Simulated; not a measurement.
All-electron atom: neutral potassium in [Ar] 4s1.

Method: non-relativistic Kohn-Sham, exchange-only LDA, spin-polarised, spherical densities, point nucleus; open shells are filled with parallel spins first; computed with a radial shooting solver on a logarithmic mesh with Libxc functionals.

Energy parts (eV):
total: -16237.346
kinetic: 16237.346
electron-nucleus: -38645.042
Hartree: 6990.146
exchange: -819.796

Orbitals (lengths in bohr, moments of r in powers of bohr; <r^-3> diverges for s and p1/2; r(90%) holds 90 % of the orbital's charge):
orbital	occ.	eigenvalue (eV)	r(90%)	<r^-3>
1s up	1	-3491.933	0.146	-
1s down	1	-3491.923	0.146	-
2s up	1	-347.5128	0.610	-
2s down	1	-347.5020	0.610	-
2p up	3	-277.9503	0.582	151.7
2p down	3	-277.9419	0.582	151.7
3s up	1	-33.4566	1.94	-
3s down	1	-33.4162	1.93	-
3p up	3	-17.5220	2.28	14.19
3p down	3	-17.4299	2.25	14.33
4s up	1	-2.1895	7.66	-
4p up	0	-0.6980	10.9	0.4212
4s down	0	-0.4926	9.35	-
5s up	0	-0.0215	40.3	-

The highest occupied level is 4s up at -2.190 eV. The electron density at the nucleus is 4515 e/bohr^3. Virial ratio -V/T = 2.00000.

Run time: the run behind this took 2 s (wall time) on one thread (processor not recorded).
